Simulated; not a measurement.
Ag3+, 44 electrons, occupied as [Kr] 4d8. All-electron calculation, scalar-relativistic Kohn-Sham, PW91, spin-polarised, spherical densities, point nucleus; open shells are filled with parallel spins first (spin-orbit coupling, left out, can overturn this in heavy ions). Program: a radial shooting solver on a logarithmic mesh with Libxc functionals.

Unscreened Slater integrals over Kohn-Sham orbitals (hartree). They are taken over the spin-up orbitals.

F0(4d,4d): 0.72685
F2(4d,4d): 0.36530
F4(4d,4d): 0.23991
F0(4d,4p): 0.80423
F2(4d,4p): 0.40064
G1(4d,4p): 0.50565
G3(4d,4p): 0.31008
F0(4d,4s): 0.82932
G2(4d,4s): 0.37451
F0(4p,4p): 0.91199
F2(4p,4p): 0.47893
F0(4p,4s): 0.94916
G1(4p,4s): 0.64489
F0(4s,4s): 0.99190

Derived for the open shells (J is the average intra-shell exchange parameter used in DFT+U). 4d: Racah B = F2/49 - 5 F4/441 = 0.004735 hartree, C = 35 F4/441 = 0.01904 hartree, C/B = 4.02, F4/F2 = 0.657, J = (F2 + F4)/14 = 0.04323 hartree.

The run behind this needed 0.28 s of wall time on one thread (processor not recorded).
